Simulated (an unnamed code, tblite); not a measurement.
Cost and result up the ladder for SiHMe2Cl (C2H7ClSi) (11 atoms). Total charge 0; singlet. Geometry: r2SCAN-D4/def2-SVP.

```xyz
11

Si    0.154    0.309   -0.596
H     0.793   -0.159   -1.861
C     1.343    0.161    0.837
H     2.253    0.754    0.661
H     1.641   -0.891    0.984
H     0.876    0.519    1.769
C    -1.441   -0.611   -0.283
H    -2.143   -0.485   -1.121
H    -1.930   -0.240    0.632
H    -1.246   -1.689   -0.157
Cl   -0.299    2.333   -0.865
```

The unnamed code on 4 threads of Arm Neoverse V2 on a shared host; xTB runs through tblite. Times are rough, summed over both states, and most runs start from the orbitals of an earlier one. PBE0-D4/def2-TZVP serves as the yardstick here, not as an exact answer. The other state is a doublet.

The xTB rows come from tblite. HOMO above LUMO, or a gap near zero within one spin, warns that the state may not be the lowest or that an electron is smeared out.

Run but left out: PBE-D4/def2-TZVP (charge +1 doublet: an occupied level 0.09 eV above an empty one).

Raw xTB energies of ions are shifted by several eV.

```json
{"level": "PBE0-D4/def2-TZVP", "functions": "178", "vertical IE (eV)": "10.57", "difference from PBE0-D4/def2-TZVP (eV)": "0.00", "remarks": "–"}
{"level": "GFN2-xTB", "functions": "33", "vertical IE (eV)": "13.89", "difference from PBE0-D4/def2-TZVP (eV)": "3.32", "remarks": "–"}
{"level": "GFN1-xTB", "functions": "40", "vertical IE (eV)": "14.55", "difference from PBE0-D4/def2-TZVP (eV)": "3.98", "remarks": "–"}
{"level": "r2SCAN-D4/def2-TZVP", "functions": "178", "vertical IE (eV)": "10.37", "difference from PBE0-D4/def2-TZVP (eV)": "-0.20", "remarks": "gap within one spin near zero (+1 doublet)"}
```

(1) Estimate how long each takes.

Answers

(1) PBE0-D4/def2-TZVP 8.1 s; r2SCAN-D4/def2-TZVP 13 s. On shared hardware such times vary by a factor of up to 3.
